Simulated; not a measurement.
Reaction (cleavage of the Si–Sn bond): `O=C[SiH2][SnH2][OH]` + CH₃NH₂ → `CN[SiH2]C=O` + `[OH][SnH3]`

Isolated molecules relaxed with PBE0-D4/def2-TZVP; ΔE leaves out vibrations. CBS: MP2 limit from def2 TZ/QZ plus the TZ coupled-cluster correction, frozen cores. Functionals use def2-TZVPP. B3LYP here is the variant with VWN-RPA as its local correlation; programs differ in this. Elements past krypton have def2 core potentials. For Sn outer-core shells are correlated without core-valence functions, which leaves a few kJ/mol of doubt a bond. Each species was taken in one conformer, which may not be the lowest.

| level | ΔE (kJ/mol) | difference from CCSD(T)/CBS |
| --- | --- | --- |
| PBE-D4 | -2.6 | 12.4 |
| r2SCAN-D4 | -14.9 | 0.1 |
| PBE0-D4 | -8.8 | 6.2 |
| B3LYP-D4 | -17.7 | -2.7 |
| ωB97X-V | -21.1 | -6.1 |
| ωB97M-V | -22.2 | -7.2 |
| B2PLYP | -21.5 | -6.5 |
| PBE | -3.5 | 11.5 |
| r2SCAN | -15.0 | 0.0 |
| PBE0 | -9.8 | 5.2 |
| B3LYP | -19.5 | -4.5 |
| HF/def2-TZVPP | -38.6 | -23.6 |
| MP2/def2-TZVPP | -22.8 | -7.8 |
| SCS-MP2/def2-TZVPP | -26.9 | -11.9 |
| CCSD/def2-TZVPP | -22.9 | -7.9 |
| CCSD(T)/def2-TZVPP | -19.6 | -4.6 |
| HF/def2-QZVPP | -40.1 | -25.1 |
| MP2/def2-QZVPP | -20.6 | -5.6 |
| SCS-MP2/def2-QZVPP | -25.0 | -10.0 |
| HF/CBS(def2) | -40.2 | -25.2 |
| MP2/CBS(def2) | -18.2 | -3.2 |
| CCSD/CBS(def2) | -18.4 | -3.4 |
| CCSD(T)/CBS | -15.0 | 0 |

Largest T1 diagnostic among the species: 0.015.

In def2-TZVPP, CCSD(T) changes the Hartree–Fock value by +19.0 kJ/mol (the triples alone add +3.3 kJ/mol) and MP2 changes it by +15.9 kJ/mol. From PBE to PBE0 (25 % exact exchange), in def2-TZVPP and without D4, ΔE moves by −6.3 kJ/mol.

CCSD(T)/CBS has its own doubt, a few kJ/mol and more with outer-core shells, so smaller differences from it don't rank the levels.

Wall times of runs on species here (6 to 12 atoms): PBE-D4/def2-TZVPP single point (4 runs), 0.8 to 2.5 s each on 2 to 4 threads; B97M-V/def2-TZVPP single point (3 runs), 2.5 to 9.5 s each on 2 to 4 threads; MP2/def2-QZVPP single point (3 runs), 4.9 to 24 s each on 2 to 4 threads; CCSD(T)/def2-QZVPP single point, 1.9 min on 4 threads. They ran on Arm Neoverse V1 or Arm Neoverse V2 (where recorded). Some hosts were shared with other jobs. The program was a development build.
